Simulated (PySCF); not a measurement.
Values are calculated unless marked as measured or tabulated.
## Si2AsH6(-)

The system: Si2AsH6(-), a small molecule; charge -1, singlet. The structure, one conformer, was relaxed in the gas phase by PBE0-D3(BJ)/def2-SVP. No frequency run checks that it is a minimum.

SMILES: [SiH3][As][SiH3] (charge -1)

```tsv
atom	x (Å)	y (Å)	z (Å)
Si1	1.653	0.060	-0.065
As2	0.143	-1.547	-0.723
Si3	-1.644	-0.261	-0.054
H4	1.592	1.423	-0.734
H5	1.706	0.442	1.404
H6	3.065	-0.405	-0.354
H7	-1.863	1.079	-0.734
H8	-1.749	0.118	1.414
H9	-2.940	-0.999	-0.315
```

Shieldings: GIAO PBE0/aug-pcSseg-2.  Core levels by delta-SCF with SCAN, aug-pcX-2 on the ionised atom and aug-pcseg-1 elsewhere, spin-free X2C (2p3/2 is the spin-free 2p value less a third of a first-order spin-orbit splitting); from the vacuum level, for chosen atoms.

Problem. Give the NMR and core-level values of the distinct atoms.

Solution. 
```
   atoms   bonded to  σ (ppm)  δ (ppm)  core level (eV)
 Si1 Si3  1 As + 3 H    416.7        -     2p3/2 101.67
     As2        2 Si   2234.3        -                -
H4 H5 H6        1 Si    26.66        -                -
H7 H8 H9        1 Si    26.66        -                -
```

Values are those of this one static structure, with the three H of a rotating XH3 group averaged; atoms that internal rotation interchanges would show their mean in an NMR spectrum.

Problem. By CAM-B3LYP/def2-SVPD (TDDFT singlets, Tamm-Dancoff triplets, ionisation by delta-SCF), where does absorption start, and what does vertical ionisation take?

Solution. The first singlet with intensity lies at 3.79 eV (f 0.032); what lies below it is dark. The lowest singlet lies at 3.66 eV (f 0.000), the strongest of the first 6 at 4.85 eV (f 0.064), the lowest triplet at 3.42 eV; vertical ionisation takes 2.28 eV.

Shieldings and excitations lack spin-orbit coupling, which matters at and next to atoms heavier than Zn. Excited states of gas-phase anions may lie above the detachment limit and hang on the basis.

Run times: 3 timed runs behind this (inputs of 9 atoms) took 7.9 to 49 s of wall time each, on one thread of Arm Neoverse V2. Of these: TDDFT CAM-B3LYP/def2-SVPD, 19 s; PBE0/aug-pcSseg-2 NMR shielding, 49 s. The times give a sense of scale, and aren't a controlled comparison. The hosts were shared with other jobs.
